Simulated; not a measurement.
```yaml
crystal:
  periodic: [false, false, false]
  atoms:
    - {symbol: C, position_ang: [2.024662, 1.183243, 0.278418]}
    - {symbol: S, position_ang: [1.222606, -0.198572, -0.591330]}
    - {symbol: C, position_ang: [1.383194, 0.415371, -2.320596]}
    - {symbol: C, position_ang: [-0.533356, 0.036001, -0.312270]}
    - {symbol: C, position_ang: [-1.290737, -1.133341, -0.132646]}
    - {symbol: C, position_ang: [-2.668354, -1.011130, 0.104230]}
    - {symbol: C, position_ang: [-3.268717, 0.254674, 0.154546]}
    - {symbol: C, position_ang: [-2.495371, 1.415241, -0.028339]}
    - {symbol: C, position_ang: [-1.118494, 1.314742, -0.262265]}
    - {symbol: H, position_ang: [1.614697, 1.158189, 1.304033]}
    - {symbol: H, position_ang: [3.099767, 0.922950, 0.312757]}
    - {symbol: H, position_ang: [1.832808, 2.137930, -0.243262]}
    - {symbol: H, position_ang: [2.464801, 0.431119, -2.556152]}
    - {symbol: H, position_ang: [0.870701, -0.320663, -2.967057]}
    - {symbol: H, position_ang: [0.932456, 1.418570, -2.438061]}
    - {symbol: H, position_ang: [-0.818679, -2.125031, -0.128971]}
    - {symbol: H, position_ang: [-3.260789, -1.920951, 0.277846]}
    - {symbol: H, position_ang: [-4.347908, 0.343348, 0.349627]}
    - {symbol: H, position_ang: [-2.965809, 2.408810, 0.020029]}
    - {symbol: H, position_ang: [-0.517232, 2.226589, -0.391781]}
    - {symbol: N, position_ang: [3.810183, -1.368243, 1.427525]}
    - {symbol: C, position_ang: [2.658648, -1.405530, 1.716457]}
    - {symbol: N, position_ang: [1.370153, -1.205936, 1.917014]}
    - {symbol: C, position_ang: [0.465868, -2.130389, 2.169224]}
    - {symbol: N, position_ang: [-0.465118, -2.847009, 2.341005]}
basis:
  gaussian: {orbitals: def2-TZVP}
magnetization: {spin_polarized: true, initial_magnetization: 2}
hamiltonian: {xc: pbe0, dispersion: d4}
scf: {omitted_lower_state_checks: [starts]}
output: {orbitals: {seedname: orbitals}}
```

```sh
$ dft run in.yaml --threads 4 --pin off --events-out ev --progress --plain --max-ram 6963MiB
```

Question: Does this run fit into the memory that it is given?

Answer: No. It has 506 basis functions, and the program plans for 8 GiB where 7 GiB are given.

Time and hardware: the PBE0-D4/def2-TZVP single point behind this (25 atoms in its input) lasted 12 s of wall time on 4 threads of Arm Neoverse V2. The host was shared, so the time is rough. The program was a development build.
